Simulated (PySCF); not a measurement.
C₂H₂O₄, charge -1, multiplicity 2. Atoms are numbered in the order given.

```xyz
8

O     -0.9933    -1.5156     0.0000
C      0.1520    -0.6989     0.0000
O      1.2776    -1.2571     0.0000
C     -0.1520     0.6989     0.0000
O      0.9933     1.5156     0.0000
O     -1.2776     1.2571     0.0000
H     -0.6005    -2.4020     0.0000
H      0.6005     2.4020     0.0000
```
Charge -1, spin multiplicity 2.

Geometry: TPSSh-D3(BJ)/def2-SVPD. The spin state was assumed, not searched. One conformer was computed; it need not be the lowest.

Computed with M06-2X/def2-SVPD in PySCF.

Mulliken values depend strongly on the basis, most of all with diffuse functions as here. ESP charges are fitted to the potential on shells at 1.4 to 2.0 van der Waals radii. Atomic charges (e):

```csv
atom,Mulliken,ESP fit,Mulliken spin
O1,-0.50,[?],0.02
C2,0.57,[?],0.28
O3,-0.72,[?],0.20
C4,0.57,[?],0.28
O5,-0.50,[?],0.02
O6,-0.72,[?],0.20
H7,0.15,[?],0.00
H8,0.15,[?],0.00
```

Question: What belongs in the gaps? (The exact figures need the calculation; the answer reports its results.)

Answer: 
- O1, ESP fit: -0.66
- C2, ESP fit: 0.46
- O3, ESP fit: -0.68
- C4, ESP fit: 0.46
- O5, ESP fit: -0.66
- O6, ESP fit: -0.68
- H7, ESP fit: 0.38
- H8, ESP fit: 0.38
